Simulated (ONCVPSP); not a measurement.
**LDA (Perdew-Wang 92) ONCV dataset for B, scalar-relativistic all-electron reference.**

ONCVPSP 4.0.1 was run on this input:

```
# ATOM AND REFERENCE CONFIGURATION
# atsym  z   nc   nv     iexc    psfile
  B 5.00    1    1  -001012      upf
#
#   n    l    f
    1    0    2.00
    2    0    2.00
#
# PSEUDOPOTENTIAL AND OPTIMIZATION
# lmax
    2
#
#   l,   rc,      ep,       ncon, nbas, qcut
    0    0.80    0.00    4    8    9.00
    1    1.05    0.26    5    8    6.20
    2    0.80    0.20    4    7   11.10
#
# LOCAL POTENTIAL
# lloc, lpopt,  rc(5),   dvloc0
    0    5    0.80    0.00
#
# VANDERBILT-KLEINMAN-BYLANDER PROJECTORs
# l, nproj, debl
    0    0    1.50
    1    2    3.90
    2    2    3.30
#
# MODEL CORE CHARGE
# icmod, fcfact, rcfact
    0    0.00    0.00
#
# LOG DERIVATIVE ANALYSIS
# epsh1, epsh2, depsh
   -2.00    5.00    0.02
#
# OUTPUT GRID
# rlmax, drl
    6.00    0.01
#
# TEST CONFIGURATIONS
# ncnf
    4
# nvcnf
#   n    l    f
    2
    2    0    2.00
    2    1    1.00
#
    1
    2    0    1.00
#
    2
    2    0    2.00
    2    1    0.50
#
    2
    2    0    1.00
    2    1    1.00
#
```

Command:

```bash
oncvpsp.x < B.dat > B.out
```

Resulting log (shortened: citation, most of the input echo, consistency checks and plot data are left out):

```
ONCVPSP  (Optimized Norm-Conservinng Vanderbilt PSeudopotential)
scalar-relativistic version 4.0.1

#   n    l    f        energy (Ha)
    1    0    2.00    -7.0458195E+00
    2    0    2.00    -7.1333637E-01

Reference configufation results
  iterations    24
  all-electron total energy (Ha)   -2.40448129D+01

Begin loop to  construct optimized pseudo wave functions
and semi-local pseudopoentials for all angular momenta

Calculating optimized projector #   1

 for l=   0

    Fraction of norm inside rc  0.055451
    Optimizing pswf for qcut=   9.02 a_B^-1,  ecut=  40.65 Ha
    Residual kinetic energy error=  1.16D+00 Ha
 ERROR pspot:  first pseudo wave function has node,          program will stop
 ERROR pspot: try changing psp parameters for this l
```

The run stopped because the optimised pseudo-wave of the first projector has a node, so the radial equation cannot be inverted for a potential.

The run took about 0.29 s on one core of a shared server CPU.
